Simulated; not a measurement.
Ligand exchange: C6H3ClZr + AuOH → C6H4OZr + AuCl

Gas-phase species: C6H3ClZr `C#[C][Zr]([Cl])([C]#C)[C]#C`, singlet; AuOH `[OH][Au]`, singlet; C6H4OZr `C#[C][Zr]([OH])([C]#C)[C]#C`, singlet; AuCl (gold monochloride), singlet. The partners trade Cl for OH: Zr–Cl and Au–OH bonds give way to Zr–OH and Au–Cl.

Shapes, held fixed at every level: PBE0-D4/def2-TZVP. Flexible molecules stand in one conformer, not always the lowest. Programs: an electronic-structure code. The zero-point and thermal change to 298 K, harmonic and unscaled (PBE0-D4/def2-TZVP), is -0.1 kJ/mol.

Question: Estimate ΔH(298 K) of this reaction.

Answer: MP2/def2-TZVPP gives ΔH(298 K) = -99.6 kJ/mol; the levels span -152.5 to -93.6. The median of the levels is -104.3. No measured value is set beside it here. For atoms past krypton def2 sets carry core potentials with scalar relativity. Outer-core shells of Au, Zr are correlated, in sets that cover them unevenly.

```
                level                    kind  ΔH(298 K) (kJ/mol)
          HF/def2-SVP            Hartree–Fock              -152.5
     SPW92/def2-TZVPP                     LDA               -98.4
 r2SCAN-D4/def2-TZVPP                meta-GGA               -93.6
r2SCAN0-D4/def2-TZVPP           global hybrid              -110.4
   wB97M-V/def2-TZVPP  range-separated hybrid              -118.6
    B2PLYP/def2-TZVPP           double hybrid              -102.1
         MP2/def2-SVP     perturbation theory              -106.6
       MP2/def2-TZVPP     perturbation theory               -99.6
```

Run times: 32 timed runs behind this (inputs of 2 to 12 atoms) took 0.51 s to 6.6 min of wall time each (median 7.8 s), on 2 to 4 threads of AMD EPYC 7R13 or Arm Neoverse V1 (where recorded), plus one NVIDIA H100 GPU for 8 of the runs. Some hosts and some GPUs were shared, so the times are rough. The program was a development build.
